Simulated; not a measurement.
Ideal-gas functions of ClH4SSbSi (`Cl[SiH2][S][SbH2]`) at 800 K and 1 bar, from a frequency run at PBE0-D4/def2-TZVP.

Molar mass 221.4 g/mol, point group C1 (symmetry number 1), electronic degeneracy 1, moments of inertia 167.727, 590.464, 707.84 u Å². Harmonic wavenumbers (cm⁻¹, unscaled): 37, 81, 101, 193, 336, 497, 552, 561, 600, 634, 719, 844, 851, 934, 1961, 1967, 2241, 2261.

Use S(trans) = R[1.5 ln M + 2.5 ln T − 1.1517]; rotational temperatures θ = 24.2544 K / I; S(rot) = R[ln(√π/σ · √(T³/θAθBθC)) + 1.5]; for each mode x = 1.438777 ν̃/T, S = R[x/(eˣ − 1) − ln(1 − e⁻ˣ)] and H = RT x/(eˣ − 1); 1 cm⁻¹ = 0.0119627 kJ/mol; R = 8.31446 J/(mol·K).

By hand: the entropy, in J/(mol·K).

Translation 196.7. Rotation: θ = 0.1446, 0.0411, 0.0343 K, giving 135.9. Vibration, mode by mode: 30.85, 24.34, 22.51, 17.15, 12.63, 9.52, 8.71, 8.58, 8.07, 7.66, 6.73, 5.60, 5.54, 4.92, 1.14, 1.13, 0.76, 0.73, in all 176.6. Electronic 0.0. Sum 509.2 J/(mol·K).

By hand: H − E and G − E in kJ/mol, counted from the electronic energy.

Zero-point energy ½ × 15370 × 0.0119627 = 91.9; thermal vibration 62.0; translation, rotation and pV give 4 RT = 26.6. H − E = 180.5 kJ/mol, and G − E = 180.5 − 800 × 509.2/1000 = -226.9 kJ/mol.

Vibration gives 35 % of the entropy, 77.7 J/(mol·K) of it from the modes under 150 cm⁻¹: soft modes count most, and the harmonic formula is weakest for them. The sum counts one conformer and one mirror image; others add a mixing term.

Wall times of runs on this molecule (8 atoms): PBE0-D4/def2-TZVP relaxation, 46 s; PBE0-D4/def2-TZVP vibrational analysis, 2 min. They ran on 4 threads of Arm Neoverse V2. The hosts were shared, and the program was a development build.
